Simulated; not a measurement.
Calculated with an electronic-structure code (gas phase, PBE0-D4/def2-TZVP geometries, no zero-point term in ΔE). CCSD(T)/CBS is the MP2 limit (def2-TZVPP, def2-QZVPP) plus CCSD(T) − MP2 in def2-TZVPP, frozen cores. This one scheme is used for every species. DFT in def2-TZVPP. B3LYP here is the variant with VWN-RPA as its local correlation; programs differ in this. For Ge outer-core shells are correlated without core-valence functions, which leaves a few kJ/mol of doubt a bond. Scalar relativity is left out up to krypton.

`[GeH3][Al]1[CH2][SiH2]1` + `C=O` → `O=[CH][GeH3]` + `[CH2]1[AlH][SiH2]1`  (formal exchange of groups at a Ge–Al bond)

`[GeH3][Al]1[CH2][SiH2]1`:

Cartesian coordinates in Å:
```
Ge 2.614 0.072 0.398
Al 0.192 -0.179 -0.023
C -1.509 0.783 0.103
Si -1.928 -0.930 -0.649
H 3.390 -0.034 -0.929
H 2.971 1.422 1.046
H 3.127 -1.049 1.320
H -1.829 0.854 1.150
H -1.810 1.689 -0.422
H -2.904 -1.777 0.090
H -2.315 -0.852 -2.085
```

`C=O`:

Cartesian coordinates in Å:
```
C -0.005 0.000 -0.001
O 1.134 0.013 0.364
H -0.343 -0.631 -0.848
H -0.785 0.618 0.486
```

`O=[CH][GeH3]`:

Cartesian coordinates in Å:
```
O -1.695 -0.727 1.012
C -0.536 -0.423 0.976
Ge 0.356 0.288 -0.674
H 0.096 -0.531 1.890
H 1.522 -0.646 -1.038
H -0.671 0.357 -1.808
H 0.926 1.681 -0.358
```

`[CH2]1[AlH][SiH2]1`:

Cartesian coordinates in Å:
```
C 0.281 -0.685 0.541
Al -1.151 -0.560 -0.778
Si 0.358 1.103 -0.166
H -0.145 -0.691 1.553
H 1.175 -1.308 0.530
H -2.300 -1.410 -1.454
H 1.550 1.325 -1.030
H 0.232 2.225 0.804
```

(1) Is it downhill or uphill in electronic energy at CCSD(T)/CBS, and by how much? (Estimate.)

(2) What do these levels give: PBE-D4, ωB97X-V, ωB97M-V, B2PLYP, PBE, r2SCAN, B3LYP, HF/def2-TZVPP, SCS-MP2/def2-TZVPP, CCSD(T)/def2-TZVPP, HF/CBS(def2), CCSD/CBS(def2)? (An estimate is asked.)

Largest T1 diagnostic among the species: 0.015.

## Answers

(1) The program gave: Uphill: ΔE = +0.69 eV.

(2) Computed: PBE-D4 0.68, ωB97X-V 0.62, ωB97M-V 0.62, B2PLYP 0.65, PBE 0.67, r2SCAN 0.66, B3LYP 0.63, HF/def2-TZVPP 0.64, SCS-MP2/def2-TZVPP 0.65, CCSD(T)/def2-TZVPP 0.68, HF/CBS(def2) 0.63, CCSD/CBS(def2) 0.69 eV.

In def2-TZVPP, CCSD(T) changes the Hartree–Fock value by +0.05 eV (the triples alone add +0.00 eV) and MP2 changes it by +0.04 eV. From PBE to PBE0 (25 % exact exchange), in def2-TZVPP and without D4, ΔE moves by +0.03 eV.

Wall-clock times of runs on species here (4 to 11 atoms): PBE-D4/def2-TZVPP single point (4 runs), 0.4 to 3 s each on 2 to 4 threads; B97M-V/def2-TZVPP single point (3 runs), 1.1 to 8.5 s each on 2 threads; wB97X-V/def2-TZVPP single point (4 runs), 0.95 to 12 s each on 2 to 4 threads; wB97M-V/def2-TZVPP single point (4 runs), 1.2 to 17 s each on 2 to 4 threads; CCSD(T)/def2-TZVPP single point (4 runs), 1 s to 3 min each on 2 to 4 threads; PBE0-D4/def2-TZVP vibrational analysis (3 runs), 4 to 87 s each on 2 threads. They ran on Arm Neoverse V1 or Intel Xeon Platinum 8259CL (where recorded). Some hosts were shared with other jobs. The program was a development build.
